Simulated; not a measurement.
Results at the PBE0-D4/def2-TZVP geometry: HOMO energy (PBE0/def2-TZVPP) -6.49 eV; HOMO–LUMO gap (PBE/def2-TZVPP) 3.54 eV; LUMO energy (PBE0/def2-TZVPP) -0.79 eV.

Problem. Which molecule gave them?
A. `[SiH3]C1CCC1`
B. `F[C]1=C[O][GeH2]1`
C. `C=NC(=C)F`
D. `CB(O)/C=C/F`

Solution. B. The others give `[SiH3]C1CCC1`: -8.02, 6.75, 0.80; `CB(O)/C=C/F`: -7.65, 4.70, -0.77; `C=NC(=C)F`: -7.39, 3.78, -1.59.

Wall-clock times of runs on species here: PBE0-D4/def2-TZVP vibrational analysis (2 runs), 3.1 to 5.5 min each. They ran on 2 to 4 threads of Arm Neoverse V2 or Intel Xeon Platinum 8259CL. Shared hosts; development build.
